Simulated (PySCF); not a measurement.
1,1-difluorobut-2-yne (C4H4F2), SMILES CC#CC(F)F. Atoms are numbered in the order given.

```xyz
10

C      2.9038     0.5982    -0.0021
C      1.4684     0.3978    -0.0476
C      0.2672     0.2161    -0.0777
C     -1.1820     0.0519    -0.1407
F     -1.7045    -0.1087     1.1073
F     -1.5118    -1.0539    -0.8650
H      3.2180     0.9582     0.9906
H      3.2251     1.3409    -0.7496
H      3.4390    -0.3429    -0.2057
H     -1.6798     0.9229    -0.6068
```
Charge 0, spin multiplicity 1.

The structure is a stationary point at r2SCAN-D4/def2-SVP.

Method: PBE/def2-TZVP run with PySCF.

ESP charges are fitted to the potential on shells at 1.4 to 2.0 van der Waals radii. Atomic charges (e):

```json
[
 {"atom": "C1", "Löwdin": "-0.28", "IAO": "-0.45", "ESP fit": "-0.60", "meta-Löwdin": "-0.35", "Mulliken": "-0.42"},
 {"atom": "C2", "Löwdin": "…", "IAO": "0.01", "ESP fit": "0.20", "meta-Löwdin": "0.01", "Mulliken": "0.09"},
 {"atom": "C3", "Löwdin": "-0.07", "IAO": "-0.11", "ESP fit": "-0.29", "meta-Löwdin": "-0.12", "Mulliken": "-0.11"},
 {"atom": "C4", "Löwdin": "…", "IAO": "0.42", "ESP fit": "0.36", "meta-Löwdin": "0.42", "Mulliken": "0.19"},
 {"atom": "F5", "Löwdin": "0.17", "IAO": "-0.29", "ESP fit": "-0.18", "meta-Löwdin": "-0.27", "Mulliken": "-0.16"},
 {"atom": "F6", "Löwdin": "0.17", "IAO": "-0.29", "ESP fit": "-0.18", "meta-Löwdin": "-0.27", "Mulliken": "-0.16"},
 {"atom": "H7", "Löwdin": "0.15", "IAO": "0.18", "ESP fit": "0.21", "meta-Löwdin": "0.15", "Mulliken": "0.16"},
 {"atom": "H8", "Löwdin": "0.15", "IAO": "0.18", "ESP fit": "0.20", "meta-Löwdin": "0.15", "Mulliken": "0.16"},
 {"atom": "H9", "Löwdin": "0.15", "IAO": "0.18", "ESP fit": "0.21", "meta-Löwdin": "0.15", "Mulliken": "0.16"},
 {"atom": "H10", "Löwdin": "…", "IAO": "0.16", "ESP fit": "0.08", "meta-Löwdin": "0.13", "Mulliken": "0.08"}
]
```

### Question
Some entries are withheld; supply them. (An estimate is asked for; the answer gives what the named calculation found.)

### Answer

- C2, Löwdin: -0.07
- C4, Löwdin: -0.50
- H10, Löwdin: 0.13

### Question
Give the Mayer and Wiberg (Löwdin basis) orders of the bonds. (An estimate is asked for; the answer gives what the named calculation found.)

### Answer

```tsv
bond	Mayer	Wiberg
C1–C2	1.02	1.40
C2–C3	2.84	2.72
C3–C4	1.07	1.27
C4–F5	1.17	1.73
C4–F6	1.17	1.73
C1–H7	0.96	0.87
C1–H8	0.96	0.87
C1–H9	0.96	0.87
C4–H10	1.01	0.85
```
